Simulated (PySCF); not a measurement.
# Nonlinear optical response: SMILES FC(F)(F)[SiH2][SiH3], CH₅F₃Si₂

Molfile (atoms numbered from 1):
```
CH5F3Si2
     RDKit          3D

 11 10  0  0  0  0  0  0  0  0999 V2000
   -1.6389   -0.0102    1.5749 F   0  0  0  0  0  0  0  0  0  0  0  0
   -1.6602    0.1971    0.2445 C   0  0  0  0  0  0  0  0  0  0  0  0
   -1.6742    1.5310    0.0606 F   0  0  0  0  0  0  0  0  0  0  0  0
   -2.8392   -0.2687   -0.2023 F   0  0  0  0  0  0  0  0  0  0  0  0
   -0.1506   -0.6367   -0.6389 Si  0  0  0  0  0  4  0  0  0  0  0  0
    1.8257    0.2717    0.2184 Si  0  0  0  0  0  4  0  0  0  0  0  0
   -0.3229   -0.3652   -2.0877 H   0  0  0  0  0  0  0  0  0  0  0  0
   -0.2741   -2.0919   -0.3749 H   0  0  0  0  0  0  0  0  0  0  0  0
    2.9782   -0.3692   -0.4677 H   0  0  0  0  0  0  0  0  0  0  0  0
    1.8524    1.7351   -0.0308 H   0  0  0  0  0  0  0  0  0  0  0  0
    1.9079    0.0067    1.6771 H   0  0  0  0  0  0  0  0  0  0  0  0
  1  2  1  0
  2  3  1  0
  2  4  1  0
  2  5  1  0
  5  6  1  0
  5  7  1  0
  5  8  1  0
  6  9  1  0
  6 10  1  0
  6 11  1  0
M  END
```

Theory: PySCF 2.14.0, quadratic response CAM-B3LYP/def2-TZVPD first hyperpolarisability, Taylor convention, gas phase. Geometry: PBE0-D3(BJ)/def2-TZVP.

What is the first hyperpolarisability, and how does it disperse?

In 10⁻³⁰ esu, Taylor convention; the vector part is βᵢ = ⅓ Σⱼ (βᵢⱼⱼ + βⱼᵢⱼ + βⱼⱼᵢ); β∥ is 3/5 of the vector part along the dipole, the dipole points from − to +:
| process | λ (nm) | β vector norm | β∥ | β HRS | depolarisation ratio |
| --- | --- | --- | --- | --- | --- |
| static β(0;0,0) | ∞ | 2.23 | -1.33 | 0.82 | 8.31 |
| second harmonic β(−2ω;ω,ω) | 1907 | 2.30 | -1.37 | 0.85 | 8.26 |
| Pockels β(−ω;ω,0) | 1907 | 2.25 | -1.34 | – | – |
| second harmonic β(−2ω;ω,ω) | 1064 | 2.47 | -1.47 | 0.91 | 8.14 |
| Pockels β(−ω;ω,0) | 1064 | 2.30 | -1.37 | – | – |

Which lowest excitations, dipole and polarisabilities go with it?

S1 7.20 eV (f = 0.030); S2 7.57 eV (f = 0.022); S3 7.91 eV (f = 0.018); dipole 2.46 D; isotropic α 73.8 au static, 74.0 au at 1907 nm, 74.5 au at 1064 nm, 74.7 au at 953.5 nm, 76.8 au at 532 nm.

Timing: the PySCF run behind this (11 atoms in its input) took 48 s on one thread of Arm Neoverse V1, with a peak memory of 1.1 GiB. The host was shared with other jobs.
